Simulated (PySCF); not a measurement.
Species: GeH10SSi3.
Z-matrix (Å and degrees, PBE0-D3(BJ)/def2-SVP geometry), rows numbered from 1:
```
Si
S   1  2.1497
Si  2  2.1626  1   99.75
Si  3  2.3458  2  109.32  1    61.30
Ge  4  2.3844  3  106.77  2    39.57
H   1  1.4894  2  106.03  3   175.42
H   1  1.4935  2  110.82  3    55.68
H   1  1.4935  2  111.10  3   -65.23
H   3  1.4959  2  110.59  1   -64.05
H   3  1.4931  2  104.61  1   178.47
H   4  1.4975  3  109.74  2   159.30
H   4  1.4963  3  111.05  2   -81.06
H   5  1.5408  4  110.37  3   167.73
H   5  1.5391  4  109.36  3    48.15
H   5  1.5374  4  110.47  3   -71.80
```

Computed at PBE0/pcSseg-1 (PySCF, non-relativistic), with Q(33S) = −0.0678 b, Q(73Ge) = −0.196 b: S2, 33S (I = 3/2): χzz = 27.84 MHz, η = 0.534; Ge5, 73Ge (I = 9/2): χzz = -9.162 MHz, η = 0.221.

Problem. Where would the pure quadrupole (NQR) lines of 33S at S2 fall for the rigid, isolated species?

Solution. From ν = (|χ|/2)√(1 + η²/3): ν = 14.57 MHz (sulfur bonded to 2 Si).

Problem. Find the zero-field quadrupole resonance frequencies of 73Ge at Ge5.

Solution. From the eigenvalues of H = χ/[4I(2I − 1)] × [3Iz² − I(I + 1) + η(Ix² − Iy²)], steps between neighbouring levels, labelled as for η = 0: ±1/2↔±3/2 0.521 MHz, ±3/2↔±5/2 0.729 MHz, ±5/2↔±7/2 1.135 MHz, ±7/2↔±9/2 1.521 MHz (germanium bonded to Si and 3 H).

In a crystal, neighbours and librations shift these lines. The calculation is non-relativistic, for germanium too. The small basis limits the accuracy of the gradients.

One conformer stands for the species.

Timing: the PBE0/pcSseg-1 NMR shielding run behind this (15 atoms in its input) took 55 s (wall time) on one thread of Arm Neoverse N1, with a peak memory of 0.91 GiB. The host was shared, so the time is rough.
